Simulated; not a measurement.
Consider the formal exchange of groups at the In–C bond: `C[O][In]([CH3])[O]C` + `C=COCOC` → `C[O][In]([O]C)[O]C` + `C=COCC`.

Isolated molecules relaxed with PBE0-D4/def2-TZVP; ΔE leaves out vibrations. CCSD(T)/CBS adds triple-zeta CCSD(T) − MP2 to the extrapolated MP2 energy (def2 sets, frozen cores). DFT in def2-TZVPP. B3LYP here is the variant with VWN-RPA as its local correlation; programs differ in this. def2 core potentials past Kr. For In outer-core shells are correlated without core-valence functions, which leaves a few kJ/mol of doubt a bond. Each species was taken in one conformer, which may not be the lowest.

`C[O][In]([CH3])[O]C`:

```xyz
15

C    -1.574    0.435    1.649
O    -1.650    0.139    0.283
In   -0.125   -0.190   -0.948
C    -0.406   -0.600   -3.010
O     1.675   -0.108   -0.111
C     1.959    0.139    1.237
H    -2.587    0.431    2.067
H    -1.144    1.428    1.842
H    -0.983   -0.295    2.218
H     0.103   -1.528   -3.267
H    -1.470   -0.690   -3.222
H     0.019    0.211   -3.600
H     1.491    1.057    1.617
H     1.647   -0.685    1.892
H     3.044    0.255    1.353
```

`C=COCOC`:

Z-matrix (Å, degrees):
```
C
O 1 1.382
O 1 1.406 2 113.3
H 1 1.096 2 111.7 3 -118.0
H 1 1.095 2 106.1 3 121.4
C 2 1.412 1 113.5 3 65.8
C 3 1.356 1 115.1 2 68.7
H 6 1.098 2 110.9 1 57.3
H 6 1.094 2 111.5 1 -64.2
H 6 1.089 2 107.0 1 176.2
C 7 1.324 3 122.4 1 -172.7
H 7 1.088 3 115.2 1 7.5
H 11 1.081 7 119.6 3 -178.4
H 11 1.083 7 121.5 3 1.2
```

`C[O][In]([O]C)[O]C`:

```xyz
16

C     1.678    2.445   -0.102
O     1.655    1.045   -0.245
In    0.001    0.001    0.000
O     0.030   -1.959   -0.211
C     1.211   -2.655   -0.534
O    -1.686    0.916    0.453
C    -2.889    0.209    0.636
H     1.400    2.773    0.908
H     2.700    2.788   -0.294
H     1.015    2.955   -0.812
H     1.995   -2.534    0.225
H     0.969   -3.721   -0.597
H     1.632   -2.350   -1.500
H    -3.201   -0.338   -0.263
H    -2.837   -0.510    1.463
H    -3.674    0.934    0.874
```

`C=COCC`:

Cartesian coordinates in Å:
```
C -0.416 -0.649 -2.080
C 0.326 0.344 -1.596
O 0.530 0.678 -0.312
C -0.117 -0.117 0.664
C 0.244 0.422 2.023
H -0.472 -0.779 -3.152
H -0.970 -1.340 -1.460
H 0.869 1.018 -2.250
H -1.201 -0.082 0.499
H 0.204 -1.160 0.553
H 1.323 0.380 2.182
H -0.080 1.459 2.127
H -0.241 -0.171 2.801
```

Is it downhill or uphill in electronic energy at CCSD(T)/CBS, and by how much? (An estimate is asked.)

The program gave: Downhill: ΔE = -33.2 kJ/mol.

What do these levels give: PBE-D4, PBE0-D4, B3LYP-D4, ωB97X-V, ωB97M-V, r2SCAN, SCS-MP2/def2-TZVPP, CCSD/def2-TZVPP, MP2/def2-QZVPP, HF/CBS(def2), MP2/CBS(def2), CCSD/CBS(def2)? (Best estimate.)

The program gave: PBE-D4 -27.2, PBE0-D4 -24.2, B3LYP-D4 -27.6, ωB97X-V -27.2, ωB97M-V -23.9, r2SCAN -30.1, SCS-MP2/def2-TZVPP -31.8, CCSD/def2-TZVPP -26.8, MP2/def2-QZVPP -33.7, HF/CBS(def2) -32.4, MP2/CBS(def2) -35.8, CCSD/CBS(def2) -32.9 kJ/mol.

Largest T1 diagnostic among the species: 0.017.

Wall-clock times of runs on species here (13 to 16 atoms): PBE0-D4/def2-TZVPP single point (4 runs), 2.3 to 4.5 s each on 2 to 4 threads, plus one NVIDIA H100 GPU for 3 of the runs; B3LYP-D4/def2-TZVPP single point (4 runs), 2.4 to 9 s each on 2 to 4 threads, plus one NVIDIA H100 GPU for 3 of the runs; wB97X-V/def2-TZVPP single point (4 runs), 2.6 to 17 s each on 2 to 4 threads, plus one NVIDIA H100 GPU for 3 of the runs; MP2/def2-QZVPP single point (4 runs), 3.2 to 27 s each on 2 to 4 threads, plus one NVIDIA H100 GPU for 3 of the runs; PBE0-D4/def2-TZVP relaxation (4 runs), 10 to 42 s each on 2 to 4 threads, plus one NVIDIA H100 GPU for 3 of the runs; PBE0-D4/def2-TZVP vibrational analysis (3 runs), 2.7 to 5.5 min each on 2 to 4 threads, plus one NVIDIA H100 GPU for 2 of the runs. They ran on AMD EPYC 7R13 or Arm Neoverse V1. The hosts and some GPUs were shared, and the program was a development build.
